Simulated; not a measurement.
Reactions of C$_{2}$H$_{6}$OS, SMILES `CSCO`.

Isolated molecules relaxed with PBE0-D4/def2-TZVP; ΔE leaves out vibrations. CBS: MP2 limit from def2 TZ/QZ plus the TZ coupled-cluster correction, frozen cores. This one scheme is used for every species, atoms too. DFT in def2-TZVPP. No spin–orbit coupling; open shells (•) take unrestricted orbitals. Spin–orbit coupling would lower the free atoms: a little for C, O, S. For Se outer-core shells are correlated without core-valence functions, so the limit isn't a true one: a few kJ/mol of doubt a bond, and 10 to 20 or more in all where bonds break to atoms. Scalar relativity is left out up to krypton. One conformer a species, not always the lowest.

| reaction | CCSD/CBS(def2) (kJ/mol) | HF/CBS(def2) (kJ/mol) | ωB97M-V (kJ/mol) | CCSD(T)/CBS(def2) (kJ/mol) |
| --- | --- | --- | --- | --- |
| `CSCO` → `[CH2]` (triplet) + `OCS` | 434 | 296 | 450 | 447 |
| `CSCO` + `O[SiH](O)F` → `CO[SiH](O)F` + `OCS` | 67 | 51 | 67 | 69 |
| `CSCO` + `O=CCO` → `O=CCOCO` + CH₃SH | 21 | 5 | 20 | 23 |
| `CSCO` + `BC` → `CBCSC` + H₂O | -92 | -71 | -86 | -92 |
| `CSCO` → `CS(C)=O` | 58 | 71 | 58 | 53 |
| `CSCO` → `COCS` | 40 | 31 | 39 | 41 |
| `CSCO` + H–F → `CSCF` + H₂O | 4 | -5 | 1 | 6 |
| `CSCO` → 2 C• + 6 H• + O• + S• | 3580 | 2593 | 3648 | 3635 |
| `CSCO` + `FB(F)[SeH]` → `C[Se]B(F)F` + `OCS` | 12 | 11 | 14 | 13 |
| `CSCO` → `[CH2]SC`• + `[OH]`• | 383 | 237 | 392 | 395 |

Largest T1 diagnostic: 0.018, for `[CH2]SC`•.

Wall times of runs on species here (2 to 14 atoms): PBE0-D4/def2-TZVPP single point (19 runs), 0.15 to 4.4 s each; wB97M-V/def2-TZVPP single point (19 runs), 0.55 to 16 s each; PBE0-D4/def2-TZVP relaxation (19 runs), 0.76 to 55 s each; PBE0-D4/def2-TZVP vibrational analysis (17 runs), 0.8 s to 3.9 min each. They ran on 2 to 4 threads of various AMD EPYC, Arm Neoverse and Intel Xeon processors (where recorded). Some hosts were shared with other jobs. The program was a development build.
